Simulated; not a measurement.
No, 102 electrons, occupied as [Rn] 5f14 7s2. Calculated with a radial shooting solver on a logarithmic mesh with Libxc functionals: scalar-relativistic Kohn-Sham, LDA (Slater exchange, Perdew-Wang correlation), spin-polarised, spherical densities, finite nucleus; Fermi nuclear charge, rms radius 5.9 fm (estimated from 0.836 A^(1/3) + 0.57 fm); hard spherical wall at 3.5 bohr.

Normalised radial functions P(r) = r R(r), r in bohr:

r               7s
0.0008594   0.0501
0.001313    0.0626
0.002007    0.0753
0.003066    0.0850
0.004686    0.0856
0.007103    0.0685
0.01085     0.0232
0.01659    -0.0498
0.02534    -0.1175
0.03873    -0.1029
0.05918     0.0463
0.0897      0.1765
0.1371      0.0021
0.2095     -0.2421
0.3201      0.0870
0.4891      0.3061
0.7414     -0.3102
1.133      -0.4174
1.731       0.4892
2.645       0.8307

7s: eigenvalue 16.224 eV, 6 radial nodes at r = 0.0126, 0.0533, 0.137, 0.298, 0.620, 1.41 bohr, <r> = 2.19 bohr, 90 % of the charge inside 2.88 bohr.

Time and hardware: the calculation behind this took 0.41 s on one thread (processor not recorded).
